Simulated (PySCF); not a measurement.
AlFH2. Atoms are numbered in the order given.

```xyz
4

Al     0.0000     0.0000     0.5617
H      0.0000     1.4011     1.2773
H      0.0000    -1.4011     1.2773
F      0.0000     0.0000    -1.0951
```
Charge 0, spin multiplicity 1.

Coordinates come from a TPSSh-D3(BJ)/def2-TZVP optimisation.

Level of theory: HF/def2-TZVPD in PySCF.

Mulliken values depend strongly on the basis, most of all with diffuse functions as here. ESP charges are fitted to the potential on shells at 1.4 to 2.0 van der Waals radii. Atomic charges (e):

```tsv
atom	meta-Löwdin	ESP fit	Mulliken	IAO
Al1	0.99	1.14	0.75	1.17
H2	-0.19	-0.32	-0.16	-0.26
H3	-0.19	-0.32	-0.16	-0.26
F4	-0.62	-0.49	-0.43	-0.64
```
